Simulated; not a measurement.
# Nudged elastic band run: CH$_{3}$BOSe

Input:

```yaml
crystal:
  periodic: [false, false, false]
  atoms:
    - { symbol: B, position_ang: [-0.595667, 1.270499, 0.196366] }
    - { symbol: Se, position_ang: [-0.889079, -0.502604, 0.813414] }
    - { symbol: C, position_ang: [0.584522, -1.348547, -0.173847] }
    - { symbol: O, position_ang: [0.824279, -2.508113, -0.127391] }
    - { symbol: H, position_ang: [-1.331426, 2.137134, 0.588453] }
    - { symbol: H, position_ang: [0.314379, 1.480085, -0.568351] }
    - { symbol: H, position_ang: [1.154091, -0.596353, -0.774345] }
basis:
  gaussian: { orbitals: def2-SVP }
hamiltonian:
  xc: pbe0
neb:
  order_check: false
  images: 7
  f_tol: 0.05
  max_iterations: 48
  initial_path: idpp
  final_atoms:
    - { symbol: B, position_ang: [-0.59469282, 1.26948593, 0.19658278] }
    - { symbol: Se, position_ang: [-0.88941618, -0.5027358, 0.81348939] }
    - { symbol: C, position_ang: [0.58382365, -1.34815194, -0.17385099] }
    - { symbol: O, position_ang: [0.82626582, -2.50710764, -0.12641321] }
    - { symbol: H, position_ang: [0.31369776, 1.48045298, -0.56998705] }
    - { symbol: H, position_ang: [-1.32903594, 2.13589075, 0.59127853] }
    - { symbol: H, position_ang: [1.15045671, -0.59573328, -0.77680044] }
```

Run as:

```bash
$ dft run input.yaml --threads 1 --pin off --max-ram 2048MiB --backend cpu --events-out ev --progress --plain --runs-dir out
```

Output, in part (warnings, iteration lines, the closing report on the highest movable image, with atoms numbered from 0):

```
NEB end point (image 0): max|allowed force component| = 8.192e-3 eV/Å (the criterion of neb.relax_end_points is 1.000e-2)
NEB end point (image 8): max|allowed force component| = 1.266e-2 eV/Å (the criterion of neb.relax_end_points is 1.000e-2)
NEB iter   1: max|band force component| = 1.734e0 eV/Å  barrier→ = 1.0880 eV  barrier← = 1.0880 eV  Δτ_max = 0.1933 Å  (245 SCF iters)
NEB iter   2: max|band force component| = 2.391e0 eV/Å  barrier→ = 1.0029 eV  barrier← = 1.0029 eV  Δτ_max = 0.1026 Å  (254 SCF iters)
NEB iter   3: max|band force component| = 8.642e-1 eV/Å  barrier→ = 0.9265 eV  barrier← = 0.9265 eV  Δτ_max = 0.1983 Å  (217 SCF iters)
NEB iter   4: max|band force component| = 9.143e-1 eV/Å  barrier→ = 1.0013 eV  barrier← = 1.0013 eV  Δτ_max = 0.1006 Å  (222 SCF iters)
NEB iter   5: max|band force component| = 3.852e-1 eV/Å  barrier→ = 0.8997 eV  barrier← = 0.8997 eV  CI = image 4  Δτ_max = 0.0538 Å  (224 SCF iters)
NEB iter   6: max|band force component| = 2.328e-1 eV/Å  barrier→ = 0.8950 eV  barrier← = 0.8950 eV  CI = image 4  Δτ_max = 0.0163 Å  (222 SCF iters)
NEB iter   7: max|band force component| = 1.060e-1 eV/Å  barrier→ = 0.8925 eV  barrier← = 0.8925 eV  CI = image 4  Δτ_max = 0.0213 Å  (221 SCF iters)
NEB iter   8: max|band force component| = 7.044e-2 eV/Å  barrier→ = 0.8916 eV  barrier← = 0.8916 eV  CI = image 4  Δτ_max = 0.0225 Å  (229 SCF iters)
NEB iter   9: max|band force component| = 3.780e-1 eV/Å  barrier→ = 0.8925 eV  barrier← = 0.8925 eV  CI = image 4  Δτ_max = 0.0114 Å  (218 SCF iters)
NEB iter  10: max|band force component| = 1.841e-1 eV/Å  barrier→ = 0.8919 eV  barrier← = 0.8919 eV  CI = image 4  Δτ_max = 0.0226 Å  (221 SCF iters)
NEB iter  11: max|band force component| = 3.046e-1 eV/Å  barrier→ = 0.8914 eV  barrier← = 0.8914 eV  CI = image 4  Δτ_max = 0.0113 Å  (209 SCF iters)
NEB iter  12: max|band force component| = 3.409e-2 eV/Å  barrier→ = 0.8913 eV  barrier← = 0.8913 eV  CI = image 4  Δτ_max = 0.0000 Å  (394 SCF iters)
Total energy: -69134.53712407 eV, -2540.6473782373 hartree
Atom 0 at     0.058645     1.387714     0.555784 Å, force     0.000481    -0.007394    -0.000067 eV/Å
Atom 1 at    -0.044407    -0.505114     1.167140 Å, force    -0.000688     0.005005    -0.001980 eV/Å
Atom 2 at    -0.043322    -1.445443    -0.539458 Å, force    -0.004396     0.001448     0.005884 eV/Å
Atom 3 at    -0.091928    -2.631664    -0.587734 Å, force     0.001240     0.002618    -0.003576 eV/Å
Atom 4 at    -0.958799     2.006261     0.370339 Å, force     0.000452     0.000636     0.002997 eV/Å
Atom 5 at     1.137762     1.906817     0.421265 Å, force    -0.000406     0.002826    -0.000810 eV/Å
Atom 6 at     0.003148    -0.786470    -1.433037 Å, force     0.003316    -0.005139    -0.002448 eV/Å
Dipole moment:     0.026379     0.528949    -0.155103 e Å
```

The run converged. A vibrational analysis at the climbing image gives one clearly imaginary mode, 540i cm⁻¹: a first-order saddle point.

Final band (atoms are numbered from 1 in the order of the input):

| image | path coordinate (Å) | energy (eV) | dihedral H6–B1–Se2–C3 (°) |
| --- | --- | --- | --- |
| 0 | 0.00 | 0.00 | 0 |
| 1 | 0.50 | 0.09 | -18 |
| 2 | 0.99 | 0.36 | -41 |
| 3 | 1.49 | 0.71 | -65 |
| 4 | 1.99 | 0.89 | -91 |
| 5 | 2.48 | 0.71 | -116 |
| 6 | 2.97 | 0.37 | -140 |
| 7 | 3.46 | 0.10 | -163 |
| 8 | 3.96 | 0.00 | 180 |

Run time: 4.6 min on 1 thread of Intel(R) Xeon(R) 6975P-C (Granite Rapids) (shared host), peak memory 0.27 GiB.
